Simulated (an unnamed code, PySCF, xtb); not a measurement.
Two conformers of C4H6S (SMILES C=CSC=C), B3LYP-D3(BJ)/def2-TZVP minima.
Conformer 1 (charge 0, multiplicity 1):
```xyz
11

C      2.27515    -0.31949    -0.09485
C      1.10543     0.05724     0.40943
S      0.16282     1.38706    -0.24097
C     -1.48581     0.82669    -0.03454
C     -1.91168    -0.40458     0.23256
H      2.87410    -1.06909     0.40574
H      2.67438     0.11342    -1.00297
H      0.70415    -0.39053     1.31212
H     -2.18902     1.64352    -0.15208
H     -2.96888    -0.59731     0.35525
H     -1.24063    -1.24694     0.32813
```
Conformer 2 (charge 0, multiplicity 1):
| atom | x (Å) | y (Å) | z (Å) |
|---|---|---|---|
| C | 2.6265 | -0.1984 | -0.3109 |
| C | 1.3369 | -0.2776 | -0.0003 |
| S | 0.0673 | 0.5692 | -0.8650 |
| C | -1.3615 | 0.0688 | 0.0206 |
| C | -2.5970 | 0.4482 | -0.2886 |
| H | 3.3595 | -0.7479 | 0.2630 |
| H | 2.9894 | 0.4053 | -1.1329 |
| H | 0.9965 | -0.8892 | 0.8273 |
| H | -1.1709 | -0.5857 | 0.8633 |
| H | -2.8113 | 1.1009 | -1.1251 |
| H | -3.4354 | 0.1065 | 0.3021 |

No zero-point or thermal terms.

Correlated levels freeze the cores. CBS(a, b) extrapolates the correlation energy as X⁻³ and adds the Hartree–Fock energy of set b.

The values were computed with the unnamed code (Gaussian basis) for Hartree–Fock, density functionals and correlated methods; PySCF for the dispersion terms; xtb for the GFN methods. Values without a source in brackets are computed.

| level | electronic energy of conformer 2 less that of conformer 1 (kcal/mol) |
|---|---|
| GFN2-xTB | -0.51 |
| HF/cc-pV(Q+d)Z | 0.84 |
| PBE-D4/def2-TZVPP | 0.52 |
| r2SCAN/def2-TZVPP | 0.41 |
| BHLYP/def2-TZVPP | 0.60 |
| CAM-B3LYP/def2-TZVPP | 0.50 |
| B2PLYP-D4/def2-TZVPP | 0.94 |
| CCSD(T)/cc-pV(D+d)Z | 1.17 |
| MP2/CBS(cc-pV(T+d)Z, cc-pV(Q+d)Z) + ΔCCSD(T)/cc-pV(T+d)Z | … |

Task: What belongs in the gaps?

Result: 
- MP2/CBS(cc-pV(T+d)Z, cc-pV(Q+d)Z) + ΔCCSD(T)/cc-pV(T+d)Z, electronic energy of conformer 2 less that of conformer 1 (kcal/mol): 1.12

The unnamed code is an electronic-structure program.
